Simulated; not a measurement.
Species: C$_{3}$H$_{6}$Si, SMILES `C=C[Si]C` (charge 0, multiplicity 1), formula C3H6Si.

### Question
How many basis functions does frozen-core CCSD(T)/cc-pVTZ // PBE0-D3(BJ)/def2-SVP run with an electronic-structure code use, how many core orbitals are frozen, and how many electrons are correlated?

### Answer
208 basis functions and 8 frozen orbitals, which leaves 22 correlated electrons. Core time is of the order of minutes.
